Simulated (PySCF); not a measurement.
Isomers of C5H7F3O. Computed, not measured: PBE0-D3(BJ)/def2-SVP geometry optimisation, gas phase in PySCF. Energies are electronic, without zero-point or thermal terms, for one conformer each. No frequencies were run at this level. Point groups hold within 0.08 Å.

Problem. Rank from lowest to highest electronic energy at this level (kJ/mol).
A. `[CH3:1][O:2][C@@H:3]1[CH2:4][C@H:5]1[C:6]([F:7])([F:8])[F:9]` with C1–O2–C3–C4 154°
B. `[CH3:1][CH2:2][C@H:3]([CH:4]=[O:5])[C:6]([F:7])([F:8])[F:9]` with C1–C2–C3–C4 -72°, C2–C3–C4–O5 3°
C. `[CH3:1][O:2][C:3]1([C:4]([F:5])([F:6])[F:7])[CH2:8][CH2:9]1` with C1–O2–C3–C4 79°
D. `[F:1][C:2]([F:3])([F:4])[C@@H:5]1[CH2:6][CH2:7][O:8][CH2:9]1` with C2–C5–C6–C7 -105°, C5–C6–C7–O8 -35°, C6–C7–O8–C9 42°, C7–O8–C9–C5 -31°
E. `C[C@]1(C(F)(F)F)CCO1`
F. `[F:1][CH:2]([F:3])[C@@H:4]1[CH2:5][O:6][C@H:7]([F:8])[CH2:9]1` with F1–C2–C4–C5 -64°, C2–C4–C5–O6 -102°, C4–C5–O6–C7 4°, C5–O6–C7–F8 93°, O6–C7–C9–C4 36°
G. `[F:1][CH:2]([F:3])[C@@H:4]1[CH2:5][O:6][C@@H:7]([F:8])[CH2:9]1` with F1–C2–C4–C5 60°, C2–C4–C5–O6 -140°, C4–C5–O6–C7 -7°, C5–O6–C7–F8 -88°, O6–C7–C9–C4 -38°
H. `[CH3:1][C@@H:2]1[C@H:3]([F:4])[C@@H:5]1[O:6][CH:7]([F:8])[F:9]` with C3–C5–O6–C7 -154°, C5–O6–C7–F8 -71°

Solution. D (0.0), B (6.4), F (14.4), G (18.0), E (60.0), A (97.2), C (103.4), H (138.8).

As drawn, the highest has a three-membered ring, which the lowest lacks. Neighbours about 10 kJ/mol apart or less (FC(F)(F)[C@@H]1CCOC1 and CC[C@H](C=O)C(F)(F)F; CC[C@H](C=O)C(F)(F)F and FC(F)[C@@H]1CO[C@H](F)C1; FC(F)[C@@H]1CO[C@H](F)C1 and FC(F)[C@@H]1CO[C@@H](F)C1; CO[C@@H]1C[C@H]1C(F)(F)F and COC1(C(F)(F)F)CC1) can change places with a better method, another conformer or zero-point energy. FC(F)[C@@H]1CO[C@H](F)C1 and FC(F)[C@@H]1CO[C@@H](F)C1 are stereoisomers, 3.6 kJ/mol apart in the conformers taken.

```tsv
SMILES	E (Eh)	E rel (kJ/mol)	dipole (D)	point group	A, B, C (MHz)
FC(F)(F)[C@@H]1CCOC1	-568.50193	0.0	1.43	C1	3053, 1236, 1108
CC[C@H](C=O)C(F)(F)F	-568.49949	6.4	1.79	C1	2298, 1247, 984.0
FC(F)[C@@H]1CO[C@H](F)C1	-568.49646	14.4	2.36	C1	2647, 1236, 1077
FC(F)[C@@H]1CO[C@@H](F)C1	-568.49507	18.0	2.00	C1	3485, 968.6, 946.7
C[C@]1(C(F)(F)F)CCO1	-568.47907	60.0	2.78	C1	2447, 1522, 1360
CO[C@@H]1C[C@H]1C(F)(F)F	-568.46490	97.2	1.55	C1	2925, 1042, 915.9
COC1(C(F)(F)F)CC1	-568.46256	103.4	2.18	C1	2132, 1641, 1260
C[C@@H]1[C@H](F)[C@@H]1OC(F)F	-568.44908	138.8	3.48	C1	2820, 963.8, 947.8
```

Cost: 8 timed runs behind this (PBE0-D3(BJ)/def2-SVP geometry optimisation; inputs of 16 atoms) needed 80 s to 2.9 min of wall time each (median 2.2 min), on one thread of various Arm Neoverse and Intel Xeon processors. The hosts were shared with other jobs, which can slow a run.
